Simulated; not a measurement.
Basis-set extrapolation for CH₄ClNSi, SMILES `C=N[SiH2]Cl` (PBE0-D4/def2-TZVP geometry, frozen core, the Gaussian-basis code of the program). Multiplicity 1, RHF reference.

```json
{"": "HF", "def2-TZVPP": "-843.192707", "def2-QZVPP": "-843.219148"}
{"": "MP2 correlation", "def2-TZVPP": "-0.667441", "def2-QZVPP": "-0.721177"}
{"": "CCSD(T) correlation", "def2-TZVPP": "-0.740633", "def2-QZVPP": "not run"}
```

Energies in hartree. Use E(X) = E(∞) + A·exp(−7.88·√X) for Hartree–Fock and E(X) = E(∞) + B·X^(−2.97) for correlation, with X = 3 and 4, and add CCSD(T) minus MP2 of the smaller set to the MP2 limit.

**Question.** What is the CCSD(T) energy at the basis-set limit?

**Answer.** HF limit: -843.219148 + (-0.026441) × 0.13774 = -843.22279. MP2 limit: -0.721177 + (-0.053736) × 0.74074 = -0.76098. Higher-order term: -0.740633 − (-0.667441) = -0.07319. Total: -844.05696 hartree, 324.6 kJ/mol below CCSD(T)/def2-TZVPP.

Wall-clock times of runs on this molecule (8 atoms): PBE0-D4/def2-TZVPP single point, 3.5 s; PBE0-D4/def2-TZVP vibrational analysis, 2 min. They ran on 2 threads of Arm Neoverse V1. The hosts were shared with other jobs. The program was a development build.
